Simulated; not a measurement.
## Relative stability

The two ends of one reaction step of CH10FNSi2Zn, closed shell (PBE0-D4/def2-TZVP).

A:

```xyz
16
angstrom
Zn 0.3466 -0.7994 -0.3047
C 1.2089 -2.4809 -0.7188
N -0.5641 0.7912 -0.0782
Si -1.5859 1.2670 -1.3739
Si -0.4208 1.7662 1.3319
H 2.0808 -1.6532 1.7406
F 1.6652 -0.8502 1.9336
H 2.2968 -2.3739 -0.7524
H 0.9554 -3.2509 0.0157
H 0.8891 -2.8479 -1.6962
H -1.4991 0.2272 -2.4448
H -1.1927 2.5718 -1.9798
H -3.0181 1.3851 -0.9754
H 0.9712 2.2527 1.5478
H -1.3083 2.9575 1.1868
H -0.8249 1.0376 2.5674
```

B:

Zn1  (1.359, 0.043, 0.870)
C2  (0.516, -2.589, -0.504)
N3  (-0.039, 1.047, 0.290)
Si4  (-0.410, 1.093, -1.394)
Si5  (-0.967, 1.892, 1.476)
H6  (1.359, -2.612, 0.190)
F7  (2.737, -0.837, 1.482)
H8  (0.776, -2.012, -1.393)
H9  (0.288, -3.611, -0.806)
H10  (-0.368, -2.160, -0.029)
H11  (0.778, 0.630, -2.167)
H12  (-0.755, 2.479, -1.813)
H13  (-1.555, 0.210, -1.753)
H14  (-0.953, 3.362, 1.244)
H15  (-2.390, 1.451, 1.491)
H16  (-0.375, 1.614, 2.816)
(Å)

Computed with an electronic-structure code (basis: def2-TZVPP); correlated methods freeze the cores. The 3s and 3p shells of Cu and Zn are frozen; filled d shells are correlated. B3LYP uses VWN-RPA correlation.

Task: Which structure is lower at CCSD(T), and by how much? (An estimate is asked for; the value comes from the calculation.)

Result: By the calculation: B, by 0.755 eV (electronic energy, against the other). By their contacts, A is a complex of CH₉NSi₂Zn ([CH3][Zn][N]([SiH3])[SiH3]) + HF and B is a complex of ZnSi₂NH₆F ([F][Zn][N]([SiH3])[SiH3]) + CH₄.

All methods give the same order:

| method | E(B) − E(A) (eV) |
| --- | --- |
| SPW92 | -0.583 |
| PBE-D4 | -0.722 |
| BLYP-D4 | -0.839 |
| r2SCAN-D4 | -0.791 |
| B97M-V | -0.858 |
| PBE0-D4 | -0.728 |
| B3LYP-D4 | -0.832 |
| r2SCAN0-D4 | -0.774 |
| BHLYP-D4 | -0.875 |
| CAM-B3LYP-D4 | -0.841 |
| wB97X-V | -0.826 |
| wB97M-V | -0.748 |
| B2PLYP | -0.810 |
| PBE-QIDH | -0.739 |
| RPA on PBE | -0.768 |
| HF | -1.031 |
| MP2 | -0.705 |
| CCSD | -0.790 |
| CCSD(T) | -0.755 |

The T1 diagnostic stays at or below 0.015.

Labels in which every atom is bracketed show which atoms are joined, not bond orders.

For scale, one of the runs: CCSD(T)/def2-TZVPP, 381 basis functions, launched by `dft run in.yaml --threads 4 --pin off --events-out ev --progress --plain --max-ram 46080MiB --backend cuda --devices 0, --max-vram 37GiB`. Hardware: 4 CPU threads of an AMD EPYC 7R13 and a share of one NVIDIA H100, shared host. Wall time 13 s; peak host memory 0.92 GiB.
